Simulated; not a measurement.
Start from `CS[CH2][GeH3]` and change one atom or group to get `CSC[SiH3]`.

PBE0-D4/def2-TZVP geometries, multiplicity 1. Each molecule was computed in one conformer, which needn't be the lowest.

Scalar relativity is left out up to krypton.

```csv
property,`CS[CH2][GeH3]`
LUMO energy (B3LYP/def2-TZVPP) / eV,0.33
HOMO–LUMO gap (B3LYP/def2-TZVPP) / eV,6.32
zero-point energy (PBE0-D4/def2-TZVP) / kJ/mol,234.3
HOMO energy (PBE/def2-TZVPP) / eV,-5.02
LUMO energy (ωB97M-V/def2-TZVPP) / eV,2.27
LUMO energy (PBE0/def2-TZVPP) / eV,0.59
```

**Question.** What does the change do to each property? (An estimate is asked.)

**Answer.** Computed: 
```
                                      property  `CSC[SiH3]`  shift
           LUMO energy (B3LYP/def2-TZVPP) / eV         0.20  -0.13
         HOMO–LUMO gap (B3LYP/def2-TZVPP) / eV         6.37   0.05
zero-point energy (PBE0-D4/def2-TZVP) / kJ/mol        238.1    3.8
             HOMO energy (PBE/def2-TZVPP) / eV        -5.17  -0.15
         LUMO energy (ωB97M-V/def2-TZVPP) / eV         2.05  -0.22
            LUMO energy (PBE0/def2-TZVPP) / eV         0.44  -0.15
```

With PBE0 the HOMO falls by 0.20 eV and the LUMO falls by 0.15 eV, so the gap widens by about 0.05 eV. PBE moves the HOMO by -0.15 eV and ωB97M-V by -0.25 eV.

Positive LUMOs are unbound, so they and the gaps depend on the basis.

B3LYP here is the variant with VWN-RPA as its local correlation; programs differ in this.

Wall times of runs on species here (12 atoms): PBE0-D4/def2-TZVPP single point (2 runs), 3.1 to 3.6 s each; B97M-V/def2-TZVPP single point (2 runs), 9 to 11 s each; wB97M-V/def2-TZVPP single point (2 runs), 12 to 13 s each; PBE0-D4/def2-TZVP relaxation (2 runs), 16 to 38 s each; PBE0-D4/def2-TZVP vibrational analysis (2 runs), 2.2 to 3 min each. They ran on 4 threads of Arm Neoverse V1 or Arm Neoverse V2. The hosts were shared with other jobs. The program was a development build.
